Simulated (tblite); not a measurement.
Compound: C₃H₁₃NOSi₂.
SMILES with atom numbers: `[CH3:1][CH2:2][Si@:3]([CH3:4])([OH:5])[SiH2:6][NH2:7]` (hydrogens: H8, H9, H10 on C1; H11, H12 on C2; H13, H14, H15 on C4; H16 on O5; H17, H18 on Si6; H19, H20 on N7)

Computed with GFN2-xTB (tblite), gas phase: L-BFGS steps from a force-field or distance-geometry start until the largest atomic force falls under 0.01 eV/Å.

Step 24: E = -640.4023 eV
```
atom  x, y, z in Å  |  force x, y, z in eV/Å
C1     -1.6060    1.7436   -0.1552    0.004   0.013  -0.056
C2     -1.1987    0.7979    0.9746   -0.090   0.105   0.021
Si3    -0.1007   -0.6425    0.3798   -0.148   0.089   0.040
C4     -1.2524   -1.7665   -0.6580    0.034  -0.021   0.019
O5      0.2171   -1.3832    1.8117    0.066  -0.042  -0.019
Si6     1.7629   -0.0394   -0.8380    0.168   0.082   0.049
N7      3.0014    0.5879    0.1996    0.034   0.013  -0.066
H8     -1.6608    1.2192   -1.1056   -0.074  -0.074  -0.030
H9     -0.8837    2.5460   -0.2844    0.021   0.000   0.079
H10    -2.5857    2.1827    0.0282    0.080   0.083   0.060
H11    -0.7100    1.3537    1.7732    0.070   0.075  -0.052
H12    -2.0979    0.3867    1.4340   -0.054  -0.096  -0.045
H13    -2.1022   -2.0926   -0.0628    0.026  -0.042  -0.016
H14    -0.7281   -2.6530   -1.0047   -0.048  -0.033  -0.037
H15    -1.6518   -1.2608   -1.5326    0.079  -0.006   0.030
H16     0.6493   -2.2304    1.8392    0.030  -0.072   0.048
H17     2.2458   -1.1384   -1.7105    0.017   0.001   0.019
H18     1.5567    1.1002   -1.7389   -0.067  -0.008  -0.031
H19     3.6086    1.2978   -0.1796    0.016  -0.060   0.028
H20     3.5309    0.0018    0.8269   -0.163  -0.005  -0.040
```

Step 25: E = -640.4083 eV
```
atom  x, y, z in Å  |  force x, y, z in eV/Å
C1     -1.6069    1.7507   -0.1548    0.009  -0.024  -0.015
C2     -1.1984    0.7968    0.9716   -0.082   0.106  -0.011
Si3    -0.0974   -0.6433    0.3722   -0.251   0.090   0.070
C4     -1.2480   -1.7748   -0.6609    0.020  -0.010   0.017
O5      0.2170   -1.3775    1.8060    0.082  -0.070   0.041
Si6     1.7625   -0.0381   -0.8366    0.181   0.088   0.008
N7      2.9972    0.5972    0.1980    0.080  -0.027  -0.012
H8     -1.6796    1.2245   -1.1055   -0.067  -0.023   0.034
H9     -0.8723    2.5441   -0.2887   -0.041  -0.059   0.073
H10    -2.5805    2.2028    0.0421    0.148   0.054   0.039
H11    -0.7055    1.3487    1.7726    0.026   0.049  -0.088
H12    -2.0958    0.3771    1.4308   -0.016  -0.040  -0.072
H13    -2.0985   -2.0983   -0.0649    0.044  -0.045  -0.008
H14    -0.7256   -2.6636   -1.0072   -0.055   0.000  -0.027
H15    -1.6508   -1.2693   -1.5342    0.092  -0.016   0.018
H16     0.6445   -2.2267    1.8492    0.024  -0.057   0.028
H17     2.2440   -1.1366   -1.7080    0.032  -0.012   0.001
H18     1.5530    1.1023   -1.7305   -0.076   0.029  -0.081
H19     3.6227    1.2868   -0.1885    0.008  -0.045   0.013
H20     3.5132    0.0079    0.8341   -0.157   0.010  -0.028
```

Step 26: E = -640.4150 eV
```
atom  x, y, z in Å  |  force x, y, z in eV/Å
C1     -1.6081    1.7582   -0.1550    0.009  -0.057   0.038
C2     -1.1999    0.7977    0.9685   -0.049   0.063  -0.037
Si3    -0.0975   -0.6425    0.3658   -0.241   0.060   0.082
C4     -1.2426   -1.7840   -0.6635   -0.001   0.004   0.017
O5      0.2196   -1.3731    1.8003    0.069  -0.053   0.087
Si6     1.7646   -0.0352   -0.8352    0.098   0.064  -0.031
N7      2.9941    0.6072    0.1962    0.077  -0.001  -0.014
H8     -1.7011    1.2297   -1.1051   -0.052   0.034   0.094
H9     -0.8607    2.5412   -0.2921   -0.085  -0.107   0.049
H10    -2.5724    2.2259    0.0571    0.179   0.030   0.014
H11    -0.7006    1.3452    1.7705   -0.033   0.027  -0.111
H12    -2.0940    0.3657    1.4265    0.008   0.040  -0.086
H13    -2.0939   -2.1053   -0.0673    0.045  -0.049   0.003
H14    -0.7240   -2.6752   -1.0107   -0.044   0.032  -0.012
H15    -1.6474   -1.2781   -1.5353    0.091  -0.017  -0.006
H16     0.6400   -2.2246    1.8605    0.025  -0.057  -0.003
H17     2.2428   -1.1352   -1.7046    0.049  -0.018  -0.014
H18     1.5466    1.1046   -1.7232   -0.074   0.062  -0.128
H19     3.6391    1.2744   -0.1968    0.010  -0.029   0.003
H20     3.4903    0.0139    0.8404   -0.082  -0.028   0.057
```

Step 27: E = -640.4210 eV
```
atom  x, y, z in Å  |  force x, y, z in eV/Å
C1     -1.6096    1.7651   -0.1532    0.000  -0.059   0.059
C2     -1.2031    0.7992    0.9654   -0.012  -0.002  -0.046
Si3    -0.1024   -0.6416    0.3600   -0.110   0.003   0.078
C4     -1.2383   -1.7948   -0.6664   -0.018   0.017   0.013
O5      0.2174   -1.3698    1.7967    0.075  -0.067   0.098
Si6     1.7695   -0.0331   -0.8355   -0.052   0.036  -0.075
N7      2.9945    0.6170    0.1907    0.104  -0.078   0.100
H8     -1.7253    1.2363   -1.1019   -0.037   0.075   0.125
H9     -0.8495    2.5357   -0.2933   -0.093  -0.128   0.011
H10    -2.5611    2.2525    0.0734    0.169   0.008   0.002
H11    -0.6969    1.3423    1.7666   -0.070   0.016  -0.102
H12    -2.0929    0.3566    1.4226    0.000   0.103  -0.081
H13    -2.0892   -2.1160   -0.0703    0.027  -0.049   0.019
H14    -0.7234   -2.6880   -1.0142   -0.012   0.051   0.004
H15    -1.6440   -1.2906   -1.5380    0.077  -0.007  -0.030
H16     0.6356   -2.2223    1.8748   -0.004   0.002  -0.044
H17     2.2443   -1.1326   -1.7081    0.053  -0.010  -0.006
H18     1.5451    1.1095   -1.7179   -0.071   0.064  -0.149
H19     3.6564    1.2624   -0.2076    0.045  -0.005  -0.008
H20     3.4677    0.0228    0.8531   -0.070   0.029   0.034
```

Question: Estimate the geometry and energy of step 28. (The exact step hangs on the optimiser's Hessian estimate; all steps are aligned on step 27, rigid shifts and turns removed.)

Answer: E = -640.4260 eV, largest force 0.240 eV/Å
```
atom  x, y, z in Å  |  force x, y, z in eV/Å
C1     -1.6101    1.7687   -0.1519   -0.002  -0.056   0.062
C2     -1.2051    0.8006    0.9613    0.024  -0.072  -0.028
Si3    -0.1071   -0.6398    0.3584    0.063  -0.064   0.054
C4     -1.2338   -1.8009   -0.6675   -0.031   0.020   0.014
O5      0.2240   -1.3674    1.7950    0.010   0.039   0.079
Si6     1.7714   -0.0280   -0.8356   -0.155   0.019  -0.062
N7      2.9938    0.6238    0.1919   -0.011   0.061  -0.087
H8     -1.7441    1.2429   -1.0982   -0.031   0.057   0.088
H9     -0.8438    2.5293   -0.2963   -0.026  -0.091  -0.021
H10    -2.5479    2.2711    0.0855    0.073   0.027   0.018
H11    -0.6947    1.3397    1.7611   -0.086   0.028  -0.064
H12    -2.0909    0.3495    1.4157   -0.045   0.140  -0.048
H13    -2.0838   -2.1225   -0.0719   -0.007  -0.051   0.029
H14    -0.7234   -2.6950   -1.0175    0.033   0.045   0.019
H15    -1.6376   -1.2975   -1.5392    0.048   0.015  -0.054
H16     0.6324   -2.2220    1.8817    0.024  -0.058  -0.064
H17     2.2444   -1.1326   -1.7031    0.059   0.006  -0.012
H18     1.5348    1.1134   -1.7171   -0.047   0.053  -0.150
H19     3.6705    1.2504   -0.2135    0.035  -0.023   0.016
H20     3.4457    0.0272    0.8579    0.073  -0.093   0.209
```

The energy changes by -0.0050 eV. The first-order estimate −F·Δx gives -0.0083 eV and the mean of the old and new forces, exact on a quadratic surface, -0.0051 eV. The step makes an angle of 72° with the force vector and moves no atom by more than 0.026 Å.

What follows is the cost of the whole relaxation. On one thread of an Arm Neoverse N1, no GPU, shared host, this took 3.0 s of wall time.
